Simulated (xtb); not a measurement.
xtb input:

```bash
xtb mol.xyz --gfn 2 --ohess tight --chrg -1 --uhf 1
```
mol.xyz:
```
2

Au    -0.69399792    -0.58241406    -0.64930693
Cl     0.64962923     0.62468170     0.62870548
```

**Question.** Which total energy does the run end on?

**Answer.** -8.59627 Eh (GFN2-xTB).
